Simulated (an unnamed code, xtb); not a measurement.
One start relaxed at several levels (xtb for GFN2-xTB, else the unnamed code in def2-TZVPD; the unnamed code runs restricted): [SiH2F3]−, start shape: square pyramidal, F at the apex, trans F/H, F/H.

```xyz
6

Si     0.0233    -0.0847    -0.0286
F      0.5649     1.0633     1.1797
F     -0.1798     0.9378    -1.4374
F     -1.7171    -0.0280     0.1692
H      0.0046    -1.3523     0.7375
H      1.3040    -0.5360    -0.6204
```
Charge -1, spin multiplicity 1.

The start has about Cs symmetry, which a relaxation tends to keep; saddle points are then followed down their imaginary modes, and whether a run stops on one can hang on numerical noise. Bonds are judged by distance (1.2 times the sum of covalent radii, 1.32 for bridging hydrogen, 1.5 where pieces are held stiffly; atoms across a flat four-ring of two O, N, S or halogen bridges, and doubly bridged s-block atoms, are not joined).

```
level               first stationary point  lowering from it (kcal/mol)                              final structure  point group  F–Si bonds (Å)  Si–H bonds (Å)  lowest mode (cm⁻¹)  rough cost (core-s, shared machine)
-----------  -----------------------------  ---------------------------  -------------------------------------------  -----------  --------------  --------------  ------------------  -----------------------------------
GFN2-xTB     first-order saddle, 107i cm⁻¹                          7.0  same bonds, trigonal bipyramidal, trans F/F          C2v  1.631 to 1.718           1.470                 210                                    -
PBE0-D3(BJ)                            ___                          ___                                          ___          ___             ___             ___                 ___                                  300
```

Problem. Estimate the withheld PBE0-D3(BJ) entries.

Solution. 
- PBE0-D3(BJ), first stationary point: first-order saddle, 215i cm⁻¹
- PBE0-D3(BJ), lowering from it (kcal/mol): 3.0
- PBE0-D3(BJ), final structure: same bonds, trigonal bipyramidal, trans F/H
- PBE0-D3(BJ), point group: Cs
- PBE0-D3(BJ), F–Si bonds (Å): 1.653 to 1.693
- PBE0-D3(BJ), Si–H bonds (Å): 1.518 to 1.547
- PBE0-D3(BJ), lowest mode (cm⁻¹): 140

PBE0-D3(BJ): Another start of this set ends 5.49 kcal/mol lower at this level (trigonal bipyramidal, trans F/F; that end against this one: F–Si 1.64/1.71 against 1.65/1.69 Å; H–Si 1.50 against 1.52/1.55 Å; sorted bond angles differing by up to 60°; C2v).
